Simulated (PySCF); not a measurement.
PySCF was given this input for the bicyclobutan-2-yl radical, C4H5, with one C–H bond (atoms 3 and 8) stretched to 1.25 times its relaxed length:
```python
from pyscf import gto, scf, dft

mol = gto.Mole()
mol.atom = '''
    C    -0.011048    1.152992    0.292681
    C     0.006069   -1.071617    0.362843
    C     0.777923    0.051757   -0.247030
    C    -0.775309    0.039481   -0.257303
    H    -0.016569    2.162854   -0.079261
    H    -0.000459   -1.149501    1.442906
    H     0.016990   -2.032726   -0.139902
    H     1.661024   -0.008538   -1.257837
    H    -1.470182   -0.019829   -1.075216
'''
mol.basis = 'def2-sv(p)'
mol.charge = 0
mol.spin = 1
mol.verbose = 4
mol.build()

mf = dft.UKS(mol)
mf.xc = 'b3lyp'
mf.kernel()
mo_i, mo_e, stable_i, stable_e = mf.stability(internal=True, external=False, return_status=True, nroots=6, tol=1e-6)
print('internally stable:', stable_i, ' externally stable:', stable_e)
if not stable_i:
    umf = mf.copy()
    umf.scf_summary = {}
    umf.kernel(umf.make_rdm1(mo_i, mf.mo_occ))
```

What does this run give for the total energy, <S^2>, HOMO energy, number of basis functions, dipole moment, Mulliken (on the basis functions themselves) charges in atom order?


```yaml
total_energy: -155.130385 Ha
"<S^2>": 0.753
HOMO energy: -4.64 eV
number_of_basis_functions: 66
dipole_moment: 1.57 D
Mulliken (on the basis functions themselves) charges in atom order: C1 -0.18, C2 -0.14, C3 -0.13, C4 -0.08, H5 0.09, H6 0.10, H7 0.09, H8 0.13, H9 0.10
```

These values belong to the state on which the SCF converged, which isn't shown to be the lowest.

Roughly what does it cost on one core?

very roughly 60 core-seconds.
